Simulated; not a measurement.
Program: an electronic-structure code.

Input:

```yaml
crystal:
  periodic: [false, false, false]
  atoms:
    - { symbol: C, position_ang: [-0.113503, -1.897538, -0.884519] }
    - { symbol: O, position_ang: [0.762642, -0.947532, -1.585435] }
    - { symbol: Si, position_ang: [1.47649, 0.029906, -0.372746] }
    - { symbol: C, position_ang: [0.114379, 0.878831, 0.642358] }
    - { symbol: C, position_ang: [-0.874527, 1.598993, -0.294414] }
    - { symbol: "N", position_ang: [-0.649, -0.205522, 1.375772] }
    - { symbol: H, position_ang: [-0.894123, -2.22407, -1.602185] }
    - { symbol: H, position_ang: [-0.596671, -1.428406, 0.030463] }
    - { symbol: H, position_ang: [0.447263, -2.808847, -0.568251] }
    - { symbol: H, position_ang: [2.288351, 1.016839, -1.060149] }
    - { symbol: H, position_ang: [2.300685, -0.728542, 0.565159] }
    - { symbol: H, position_ang: [0.552573, 1.628149, 1.339997] }
    - { symbol: H, position_ang: [-1.266043, 0.893806, -1.045975] }
    - { symbol: H, position_ang: [-1.726783, 2.010818, 0.273195] }
    - { symbol: H, position_ang: [-0.377037, 2.429258, -0.820863] }
    - { symbol: H, position_ang: [-1.44675, 0.282271, 1.882352] }
    - { symbol: H, position_ang: [-0.017146, -0.528814, 2.165439] }
basis:
  gaussian: { orbitals: STO-3G }
hamiltonian:
  xc: lda
neb:
  order_check: false
  images: 6
  f_tol: 0.03
  max_iterations: 8
  climbing: false
  final_atoms:
    - { symbol: C, position_ang: [-0.113503, -1.897538, -0.884519] }
    - { symbol: O, position_ang: [0.762642, -0.947532, -1.585435] }
    - { symbol: Si, position_ang: [1.47649, 0.029906, -0.372746] }
    - { symbol: C, position_ang: [0.114379, 0.878831, 0.642358] }
    - { symbol: C, position_ang: [-0.874527, 1.598993, -0.294414] }
    - { symbol: "N", position_ang: [-0.649, -0.205522, 1.375772] }
    - { symbol: H, position_ang: [-0.894123, -2.22407, -1.602185] }
    - { symbol: H, position_ang: [-0.596671, -1.428406, 0.030463] }
    - { symbol: H, position_ang: [0.447263, -2.808847, -0.568251] }
    - { symbol: H, position_ang: [2.288351, 1.016839, -1.060149] }
    - { symbol: H, position_ang: [2.300685, -0.728542, 0.565159] }
    - { symbol: H, position_ang: [0.552573, 1.628149, 1.339997] }
    - { symbol: H, position_ang: [-1.266043, 0.893806, -1.045975] }
    - { symbol: H, position_ang: [-1.726783, 2.010818, 0.273195] }
    - { symbol: H, position_ang: [-0.377037, 2.429258, -0.820863] }
    - { symbol: H, position_ang: [-1.44675, 0.282271, 1.882352] }
    - { symbol: H, position_ang: [-0.017146, -0.528814, 2.165439] }
  initial_path: idpp
```

Run as:

```bash
$ dft run input.yaml --threads 1 --pin off --max-ram 2048MiB --backend cpu --events-out ev --progress --plain --runs-dir out
```

Problem. Does this input run?

Solution. The input was rejected before any iteration.

```
Error: invalid value for `neb.final_atoms`: is identical to crystal.atoms — the two endpoints must differ for a path to exist
```

The LDA/STO-3G path search behind this (17 atoms in its input) lasted 0.02 s of wall time on one thread of Arm Neoverse N1. The host was shared, and the program was a development build.
